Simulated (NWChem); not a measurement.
```csv
,SMILES,formula,geometry optimised at
A,B[SiH3],BSiH5,B3LYP/6-31G* (spherical d)
B,[AsH2][SiH3],SiAsH5,B3LYP/6-31G* (spherical d)
C,F[Si](F)(F)I,SiIF3,PBE0/def2-SVP
D,[OH][TiH2][OH],TiH4O2,PBE0/def2-SVP
```

Task: Rank by vertical ionisation energy (ΔSCF), lowest first, as NWChem gives it at B3LYP/def2-SVP; def2 core potentials past Kr. Flexible species stand in one conformer each, which need not be the lowest.

Result: B (9.76 eV), D (10.23 eV), A (10.87 eV), C (11.10 eV)
